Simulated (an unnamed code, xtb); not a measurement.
Ranking isomers of C8H6S

4 gas-phase structures of C8H6S, from a drawn sample of its isomers (lower ones may exist). Each was relaxed with GFN2-xTB:

A. `S=C=Cc1ccccc1`, a singlet
B. `C#Cc1cccc(S)c1`, a singlet
C. `c1ccc2sccc2c1`, a singlet
D. `S=C1CC=C2C=CC=C12`, a singlet

Q: Estimate their order in r2SCAN-D4/def2-SVP energy at these geometries, lowest first.

A: Calculated order at r2SCAN-D4/def2-SVP: C (0.000), A (1.309), D (1.868), B (2.236) eV.

Energies above the lowest of each column, in eV; the last columns are at PBE-D3(BJ)/def2-SVP geometries and were run for some of them only (a dash: not run or not comparable):

```csv
structure,GFN2-xTB,HF/STO-3G,r2SCAN-D4/def2-SVP,PBE-D3(BJ)/def2-SVP,CCSD(T)/def2-SVP + ΔMP2/def2-TZVPP
C,0.000,0.000,0.000,0.000,0.000
A,1.445,2.487,1.309,1.294,1.349
D,1.544,2.849,1.868,1.796,1.884
B,1.947,2.739,2.236,–,–
```

Every level run on C puts it lowest or level with the lowest. Flexible structures stand in one conformer each, not always the lowest. Frequencies (GFN2-xTB) were run for A, C, D alone. ΔMP2 is the change of the MP2 energy from the smaller to the larger basis.

Over these structures GFN2-xTB departs from r2SCAN-D4/def2-SVP by 0.187 eV on average once a common shift is removed. The r2SCAN-D4/def2-SVP energy: about 2.1 s on a shared host (unnamed code, xtb 6.7.1).
